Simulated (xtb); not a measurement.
BiI3, triplet, geometry from GFN2-xTB (such geometries of metal compounds can be far from the true shape) (a higher spin typed on purpose: for a closed-shell molecule this is an excited state), atoms displaced at random by about 0.06 Å a coordinate; GFN2-xTB (xtb).

A correct input:

xtb was given this input:
```
$ xtb mol.xyz --gfn 2 --chrg 0 --uhf 2 --ohess --json

# file mol.xyz
4

Bi    -0.22835541    -0.24377167    -0.00984295
I      0.85802170    -2.93292749     0.12678872
I      2.01982126     1.65321386     0.12666248
I     -2.58356657     1.57312204    -0.09580505
```

It converges to -13.87908 Eh.

Edit:
```diff
-$ xtb mol.xyz --gfn 2 --chrg 0 --uhf 2 --ohess --json
+$ xtb mol.xyz --gfn 2 --chrg 0 --uhf 2 --ohess --gnf2 --json
```

Question: Predict the outcome of the edited job.

Answer: An option is misspelt. The program ignores the option; the run is otherwise unchanged.

Edit:
```diff
-$ xtb mol.xyz --gfn 2 --chrg 0 --uhf 2 --ohess --json
+$ xtb mol.xyz --gfn 2 --chrg 0 --uhf 2 --hess --json
```

Question: What happens when this is run?

Answer: --hess was run on a geometry that wasn't optimised. The run ends without an error, but with the wrong result: -13.87612 Eh against -13.87908 Eh for the correct input (1.86 kcal/mol). Signs: gap 2.35 eV in place of 3.08 eV; gradient norm 0.026 Eh/bohr in place of 0.001 Eh/bohr.

Edit:
```diff
-$ xtb mol.xyz --gfn 2 --chrg 0 --uhf 2 --ohess --json
+$ xtb mol.xyz --gfn 3 --chrg 0 --uhf 2 --ohess --json
```

Question: What happens when this is run?

Answer: --gfn 3 names no method. The program accepts it and gives the same energy as the correct input, -13.87908 Eh, so here the slip does no harm.
